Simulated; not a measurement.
Ideal-gas functions of CH₄AlBrOS, SMILES `O[CH2][Al]([SH])[Br]` at 500 K and 1 bar, from a frequency run at PBE0-D4/def2-TZVP.

Molar mass 171.0 g/mol, point group Cs (symmetry number 1), electronic degeneracy 1, moments of inertia 296.083, 373.128, 666.092 u Å². Harmonic wavenumbers (cm⁻¹, unscaled): 23, 78, 109, 158, 260, 262, 297, 343, 546, 602, 672, 694, 1070, 1171, 1226, 1347, 1476, 2699, 2966, 2999, 3844.

Use S(trans) = R[1.5 ln M + 2.5 ln T − 1.1517]; rotational temperatures θ = 24.2544 K / I; S(rot) = R[ln(√π/σ · √(T³/θAθBθC)) + 1.5]; for each mode x = 1.438777 ν̃/T, S = R[x/(eˣ − 1) − ln(1 − e⁻ˣ)] and H = RT x/(eˣ − 1); 1 cm⁻¹ = 0.0119627 kJ/mol; R = 8.31446 J/(mol·K).

By hand: the entropy, in J/(mol·K).

Translation 183.7. Rotation: θ = 0.0819, 0.065, 0.0364 K, giving 130.3. Vibration, mode by mode: 30.89, 20.75, 17.99, 14.94, 10.92, 10.86, 9.87, 8.75, 5.36, 4.71, 4.02, 3.82, 1.63, 1.29, 1.14, 0.86, 0.63, 0.03, 0.02, 0.01, 0.00, in all 148.5. Electronic 0.0. Sum 462.5 J/(mol·K).

By hand: H − E and G − E in kJ/mol, counted from the electronic energy.

Zero-point energy ½ × 22842 × 0.0119627 = 136.6; thermal vibration 33.3; translation, rotation and pV give 4 RT = 16.6. H − E = 186.5 kJ/mol, and G − E = 186.5 − 500 × 462.5/1000 = -44.8 kJ/mol.

Vibration gives 32 % of the entropy, 69.6 J/(mol·K) of it from the modes under 150 cm⁻¹: soft modes count most, and the harmonic formula is weakest for them. The sum counts one conformer and one mirror image; others add a mixing term.

Wall-clock times of runs on this molecule (9 atoms): PBE0-D4/def2-TZVP vibrational analysis, 2 min; PBE0-D4/def2-TZVP relaxation, 2.1 min. They ran on 4 threads (processor not recorded). The program was a development build.
